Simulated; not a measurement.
Cu(NCMe)(vinyl) (C4H6CuN). Charge 0, multiplicity 1. Geometry r2SCAN-D4/def2-SVP, basis def2-TZVP.

```tsv
run	HOMO (eV)	LUMO (eV)
A	-5.64	-0.79
B	-7.93	1.43
C	-4.72	-1.53
D	-4.67	-1.73
```

Q: The runs used PBE, PBE0, r2SCAN, ωB97X-V. Estimate which is which.

A: A PBE0 (25 % exact exchange); B ωB97X-V (range-separated); C r2SCAN (0 % exact exchange); D PBE (0 % exact exchange). Exact exchange lowers occupied and raises empty levels; among semilocal functionals meta-GGAs tend to open the gap a little, and such runs are hard to tell apart. The gap grows from 2.94 eV (PBE) to 9.36 eV (ωB97X-V).

Run times: 4 timed runs behind this (inputs of 12 atoms) took 3.6 to 12 s of wall time each, on 4 threads of Arm Neoverse V1. The hosts were shared, and the program was a development build.
